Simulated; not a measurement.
Reactions of `C[NH][SnH3]`.

Calculated with an electronic-structure code (gas phase, PBE0-D4/def2-TZVP geometries, no zero-point term in ΔE). CCSD(T)/CBS is the MP2 limit (def2-TZVPP, def2-QZVPP) plus CCSD(T) − MP2 in def2-TZVPP, frozen cores. This one scheme is used for every species. DFT in def2-TZVPP. def2 core potentials past Kr. For Ge, Sn outer-core shells are correlated without core-valence functions, which leaves a few kJ/mol of doubt a bond. Scalar relativity is left out up to krypton. One conformer a species, not always the lowest.

```json
{"reaction": "`C[NH][SnH3]` + `FC1C=CC1(F)F` → `C[NH][SnH2][F]` + `FC1(F)C=CC1`", "CCSD(T)/CBS(def2) (eV)": "-1.65"}
{"reaction": "`C[NH][SnH3]` + NH₃ → `[NH2][SnH3]` + CH₃NH₂", "CCSD(T)/CBS(def2) (eV)": "?"}
{"reaction": "`C[NH][SnH3]` + `O[SiH2]O[SiH](O)O` → `CO[SiH](O)O[SiH2]O` + `[NH2][SnH3]`", "CCSD(T)/CBS(def2) (eV)": "0.13"}
{"reaction": "`C[NH][SnH3]` + `O[SiH2][O][GeH3]` → `CO[SiH2][O][GeH3]` + `[NH2][SnH3]`", "CCSD(T)/CBS(def2) (eV)": "0.17"}
{"reaction": "`C[NH][SnH3]` + `CO[Si](F)(F)F` → `C[NH][SnH2][O]C` + `F[SiH](F)F`", "CCSD(T)/CBS(def2) (eV)": "?"}
{"reaction": "`C[NH][SnH3]` + `CCl` → `Cl[CH2][SnH3]` + CH₃NH₂", "CCSD(T)/CBS(def2) (eV)": "0.15"}
{"reaction": "`C[NH][SnH3]` + `O=CO` → `O=C[O][SnH3]` + CH₃NH₂", "CCSD(T)/CBS(def2) (eV)": "-0.62"}
{"reaction": "`C[NH][SnH3]` + `CCN` → `CC[NH][SnH3]` + CH₃NH₂", "CCSD(T)/CBS(def2) (eV)": "-0.03"}
{"reaction": "`C[NH][SnH3]` + H₂S → `[SH][SnH3]` + CH₃NH₂", "CCSD(T)/CBS(def2) (eV)": "-0.73"}
{"reaction": "`C[NH][SnH3]` + `CN[SiH](N)F` → `C[NH][SnH2][NH]C` + `N[SiH2]F`", "CCSD(T)/CBS(def2) (eV)": "?"}
```

Task: Fill in the missing values. (An estimate is asked.)

Result: the program gave: `C[NH][SnH3]` + NH₃ → `[NH2][SnH3]` + CH₃NH₂: +0.01 eV; `C[NH][SnH3]` + `CO[Si](F)(F)F` → `C[NH][SnH2][O]C` + `F[SiH](F)F`: +0.83 eV; `C[NH][SnH3]` + `CN[SiH](N)F` → `C[NH][SnH2][NH]C` + `N[SiH2]F`: +0.71 eV.

Largest T1 diagnostic: 0.017, for `O=C[O][SnH3]`.

Wall times of runs on species here (3 to 15 atoms): PBE0-D4/def2-TZVPP single point (25 runs), 0.25 to 16 s each on 2 to 4 threads, plus one NVIDIA H100 GPU for 5 of the runs; PBE0-D4/def2-TZVP relaxation (25 runs), 0.6 s to 4.3 min each on 2 to 4 threads, plus one NVIDIA H100 GPU for 5 of the runs; CCSD(T)/def2-QZVPP single point (4 runs), 8 s to 8 min each on 2 threads; PBE0-D4/def2-TZVP vibrational analysis (20 runs), 2.9 s to 3.5 min each on 2 to 4 threads. They ran on various AMD EPYC, Arm Neoverse and Intel Xeon processors (where recorded). Some hosts and some GPUs were shared with other jobs. The program was a development build.
